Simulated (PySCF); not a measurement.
C2HO (SMILES [CH-]=C=O), charge -1, singlet, geometry from GFN2-xTB; PBE/6-31+G*, COSMO(n-hexane) run with PySCF.

Here is a job for PySCF.
```python
from pyscf import gto, scf, dft, solvent

mol = gto.Mole()
mol.atom = '''
    C     0.017882   -0.126888   -1.227557
    C     0.012039   -0.079027   -0.004614
    H     0.100932   -0.678824   -2.129085
    O    -0.035057    0.239289    1.190263
'''
mol.basis = '6-31+g*'
mol.charge = -1
mol.spin = 0
mol.verbose = 4
mol.build()

mf = dft.RKS(mol)
mf.xc = 'pbe'
mf = mf.PCM()
mf.with_solvent.method = 'COSMO'
mf.with_solvent.eps = 1.8819
mf.kernel()
```

The log (banner, timings and long lists left out):

```
PySCF version 2.14.0

[INPUT] verbose = 4
[INPUT] num. atoms = 4
[INPUT] num. electrons = 22
[INPUT] charge = -1
[INPUT] spin (= nelec alpha-beta = 2S) = 0
[INPUT] symmetry False subgroup None
[INPUT] Mole.unit = angstrom
[INPUT] Symbol           X                Y                Z      unit          X                Y                Z       unit  Magmom
[...]
nuclear repulsion = 52.1364290545846
number of shells = 26
number of NR pGTOs = 97
number of NR cGTOs = 56
basis = 6-31+g*
ecp = {}

******** <class 'pyscf.solvent._attach_solvent.PCMRKS'> ********
method = PCMRKS
initial guess = minao
damping factor = 0
level_shift factor = 0
DIIS = <class 'pyscf.scf.diis.CDIIS'>
diis_start_cycle = 1
diis_space = 8
diis_damp = 0
SCF conv_tol = 1e-09
SCF conv_tol_grad = None
SCF max_cycles = 50
direct_scf = True
direct_scf_tol = 1e-13
XC library pyscf.dft.libxc version 7.1.2
    S. Lehtola, C. Steigemann, M. J. T. Oliveira, and M. A. L. Marques,  SoftwareX 7, 1–5 (2018)
XC functionals = pbe
    J. P. Perdew, K. Burke, and M. Ernzerhof,  Phys. Rev. Lett. 77, 3865 (1996)
    J. P. Perdew, K. Burke, and M. Ernzerhof,  Phys. Rev. Lett. 78, 1396 (1997)
    J. P. Perdew, K. Burke, and M. Ernzerhof,  Phys. Rev. Lett. 77, 3865 (1996)
    J. P. Perdew, K. Burke, and M. Ernzerhof,  Phys. Rev. Lett. 78, 1396 (1997)
radial grids:
    Treutler-Ahlrichs [JCP 102, 346 (1995); DOI:10.1063/1.469408] (M4) radial grids

becke partition: Becke, JCP 88, 2547 (1988); DOI:10.1063/1.454033
pruning grids: <function nwchem_prune>
grids dens level: 3
symmetrized grids: False
atomic radii adjust function: <function treutler_atomic_radii_adjust>
small_rho_cutoff = 0
******** <class 'pyscf.solvent.pcm.PCM'> (In testing) ********

WARN: PCM is an experimental feature. It is still in testing.
Features and APIs may be changed in the future.

lebedev_order = 29 (302 grids per sphere)
eps = 1.8819
frozen = False
Set gradient conv threshold to 3.16228e-05
Initial guess from minao.
tot grids = 52128
PCM E_diel = -3.25401190450104e-05
Solvent Energy = -3.25401190450104e-05
init E= -152.120972132708
[...]
PCM E_diel = -0.0431614902709941
Solvent Energy = -0.0431614902709941
cycle= 1 E= -151.708600013548  delta_E= 0.412  |g|= 0.807  |ddm|= 2.94
[...]
PCM E_diel = -0.0525792447957766
Solvent Energy = -0.0525792447957766
cycle= 2 E= -150.569655369379  delta_E= 1.14  |g|=  2.2  |ddm|= 25.5
[...]
PCM E_diel = -0.0410019720220557
Solvent Energy = -0.0410019720220557
cycle= 3 E= -151.815013347732  delta_E= -1.25  |g|= 0.463  |ddm|= 24.5
[...]
PCM E_diel = -0.0381199298950213
Solvent Energy = -0.0381199298950213
cycle= 4 E= -151.85365914341  delta_E= -0.0386  |g|= 0.264  |ddm|= 0.872
[...]
PCM E_diel = -0.0377169395905547
Solvent Energy = -0.0377169395905547
cycle= 5 E= -151.871237462819  delta_E= -0.0176  |g|= 0.0588  |ddm|= 0.389
[...]
PCM E_diel = -0.0373072729345786
Solvent Energy = -0.0373072729345786
cycle= 6 E= -151.871851855437  delta_E= -0.000614  |g|= 0.0253  |ddm|= 0.145
[...]
PCM E_diel = -0.0374938869295838
Solvent Energy = -0.0374938869295838
cycle= 7 E= -151.872053405341  delta_E= -0.000202  |g|= 0.00354  |ddm|= 0.0527
[...]
PCM E_diel = -0.0375139819951811
Solvent Energy = -0.0375139819951811
cycle= 8 E= -151.872056692621  delta_E= -3.29e-06  |g|= 0.000295  |ddm|= 0.00785
[...]
PCM E_diel = -0.0375129632807264
Solvent Energy = -0.0375129632807264
cycle= 9 E= -151.872056715457  delta_E= -2.28e-08  |g|= 9.75e-05  |ddm|= 0.00119
[...]
PCM E_diel = -0.0375132732557439
Solvent Energy = -0.0375132732557439
cycle= 10 E= -151.87205671781  delta_E= -2.35e-09  |g|= 8.2e-06  |ddm|= 0.000213
[...]
PCM E_diel = -0.037513320643585
Solvent Energy = -0.037513320643585
cycle= 11 E= -151.87205671783  delta_E= -1.96e-11  |g|= 5.74e-07  |ddm|= 2.04e-05
[...]
PCM E_diel = -0.0375133264869274
Solvent Energy = -0.0375133264869274
Extra cycle  E= -151.87205671783  delta_E= 1.71e-13  |g|= 8.87e-07  |ddm|= 6.24e-06
converged SCF energy = -151.87205671783
```
